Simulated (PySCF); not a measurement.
A PySCF script (with the pyscf-properties extension) for the NMR shieldings of SMILES C[C@@H](CO)O[SiH2]CBr, C4H11BrO2Si, on a GFN2-xTB geometry:

```python
import basis_set_exchange as bse
import numpy as np
from pyscf import gto, dft
from pyscf.prop import nmr

atoms = """
C    -1.438265   -1.167920    0.800652
C    -0.886736   -0.277414   -0.301879
C    -1.819911    0.907061   -0.575471
O    -3.021747    0.408405   -1.112027
O     0.370308    0.245127    0.033618
Si    1.766903   -0.543523    0.199752
C     2.967232    0.879464    0.561953
Br    4.730969    0.091030    0.762892
H    -1.426660   -0.632318    1.746810
H    -0.833502   -2.065353    0.895297
H    -2.459396   -1.442446    0.553404
H    -0.799831   -0.861544   -1.226650
H    -1.999272    1.447980    0.363767
H    -1.323301    1.587272   -1.280793
H    -3.610196    1.146822   -1.299989
H     1.794248   -1.483069    1.323405
H     2.172830   -1.238461   -1.023939
H     3.046966    1.607272   -0.240221
H     2.759556    1.400865    1.491727
"""
names = dict.fromkeys(["C", "O", "Si", "Br", "H"], "pcSseg-1")
basis = {el: gto.basis.parse(bse.get_basis(n, elements=[el], fmt="nwchem")) for el, n in names.items()}
mol = gto.M(atom=atoms, basis=basis, charge=0, verbose=0)
mf = dft.RKS(mol, xc="PBE0")
mf.grids.level = 2
mf.grids.alignment = dft.numint.BLKSIZE   # the property module wants whole blocks of grid points
mf.conv_tol = 1e-9
mf.kernel()

calc = nmr.RKS(mf)   # GIAO
C = mf.mo_coeff
Co = C[:, mf.mo_occ > 0]
resp = mf.gen_response(singlet=True, hermi=2)
def vind(x):   # induced exchange potential for any number of trial vectors
    d = np.einsum("pi,xij,qj->xpq", C, 2 * x.reshape(-1, C.shape[1], Co.shape[1]), Co, optimize=True)
    return np.einsum("xpq,pi,qj->xij", resp(d - d.transpose(0, 2, 1)), C, Co, optimize=True).ravel()
mo1, _ = nmr.rhf.solve_mo1(calc, with_cphf=vind)
sigma = calc.kernel(mo1)
for i, s in enumerate(sigma):   # ppm
    print("%2d %-2s %9.2f" % (i, mol.atom_pure_symbol(i), np.trace(s) / 3))
```

Question: What does it print?

Answer: 
```
 0 C     165.02
 1 C     113.52
 2 C     113.68
 3 O     311.13
 4 O     279.43
 5 Si    381.17
 6 C     167.06
 7 Br   2601.13
 8 H      30.86
 9 H      30.21
10 H      29.84
11 H      27.73
12 H      28.13
13 H      27.61
14 H      31.14
15 H      26.88
16 H      26.99
17 H      28.99
18 H      28.98
```

These numbers come from an equivalent density-fitted implementation of the same equations, which agrees with the script to about 0.01 ppm for H and up to a few tenths of a ppm for heavy atoms, so last digits may differ.

Relativistic effects, spin–orbit coupling among them, are left out; they matter for Br and for the light atoms bonded to it.

Size and cost of the density-fitted run: 222 basis functions, 110 s wall time on 1 thread of an Arm Neoverse N1, shared host; peak memory 1.1 GiB.
